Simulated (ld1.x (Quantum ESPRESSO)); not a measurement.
# LDA (PZ) RRKJ dataset for bismuth (Bi), fully relativistic all-electron reference.

bismuth, norm-conserving RRKJ (Kleinman–Bylander form), made with ld1.x (Quantum ESPRESSO) 7.5 (LDA (PZ), fully relativistic). Core [Xe] 4f14, reference 5d10 6s2 6p3. Waves: 6p (bound): rc 1.75 bohr; 5d (bound): rc 1.30 bohr; 5f channel at 0.4 Ry: rc 1.75 bohr; 6s (bound): rc 1.55 bohr. Local part: the s channel. Core correction: Bessel-smoothed model core inside 1.10 bohr.

Open shells are filled in proportion to 2j + 1 (rel_dist='average').

All-electron outer shells of the reference configuration (LDA (PZ), scalar-relativistic, ld1.x):

```csv
shell,level (eV),outermost node (bohr),outermost maximum (bohr)
4f,-152.95,–,0.34
5p,-95.96,0.48,0.86
5d,-27.18,0.51,1.03
6s,-14.76,0.98,1.86
6p,-4.77,1.14,2.44
```

Is a potential produced?

No. ld1.x (Quantum ESPRESSO) 7.5 stopped with "compute_chi: n is too large": the Bessel-function wave could not be built (negative determinant in compute_phi), and the routine for χ then failed on it.

The calculation behind this lasted 0.14 s of wall time on one thread (processor not recorded).
